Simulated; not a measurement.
Reactions of `CC[SiH](Cl)O[SiH3]`.

Calculated with an electronic-structure code (gas phase, PBE0-D4/def2-TZVP geometries, no zero-point term in ΔE). CCSD(T)/CBS is the MP2 limit (def2-TZVPP, def2-QZVPP) plus CCSD(T) − MP2 in def2-TZVPP, frozen cores. This one scheme is used for every species, atoms too. DFT in def2-TZVPP. Open shells (•) are unrestricted, without spin–orbit coupling. Spin–orbit coupling would lower the free atoms: a little for C, Cl, O, Si. Each species was taken in one conformer, which may not be the lowest.

```csv
reaction,B2PLYP (eV),CCSD/CBS(def2) (eV),ωB97X-V (eV),CCSD(T)/CBS(def2) (eV)
`CC[SiH](Cl)O[SiH3]` + HCl → `CC[SiH](Cl)Cl` + `O[SiH3]`,0.23,0.27,0.23,0.25
`CC[SiH](Cl)O[SiH3]` + H₂S → `[SiH3]O[SiH](S)Cl` + `CC`,-0.63,-0.59,-0.59,-0.59
`CC[SiH](Cl)O[SiH3]` + H₂ → `CC[SiH2]O[SiH3]` + HCl,0.98,0.99,1.02,1.03
`CC[SiH](Cl)O[SiH3]` + CH₃OH → `CO[SiH](Cl)O[SiH3]` + `CC`,-1.25,-1.20,-1.18,-1.18
`CC[SiH](Cl)O[SiH3]` + BH₃ → `B[SiH](Cl)O[SiH3]` + `CC`,0.21,0.25,0.25,0.26
`CC[SiH](Cl)O[SiH3]` → `CCO[SiH3]` + `[SiH]Cl`,4.05,4.19,4.23,4.20
`CC[SiH](Cl)O[SiH3]` → 2 C• + Cl• + 9 H• + O• + 2 Si•,56.36,56.57,57.32,57.21
`CC[SiH](Cl)O[SiH3]` + `BC=C` → `B[SiH](Cl)O[SiH3]` + `C=CCC`,0.88,0.86,0.85,0.88
`CC[SiH](Cl)O[SiH3]` + SiH₄ → `CC[SiH]([SiH3])Cl` + `O[SiH3]`,1.38,1.38,1.33,1.34
`CC[SiH](Cl)O[SiH3]` + HCl → `[SiH3]O[SiH](Cl)Cl` + `CC`,-1.10,-1.05,-1.04,-1.03
```

Largest T1 diagnostic: 0.013, for `[SiH]Cl`.

Wall-clock times of runs on species here: PBE0-D4/def2-TZVP vibrational analysis (15 runs), 0.15 s to 5.3 min each. They ran on 2 to 4 threads of Arm Neoverse V1 or Arm Neoverse V2 (where recorded), plus one NVIDIA H100 GPU for one of the runs. Some shared hosts and GPUs; development build.
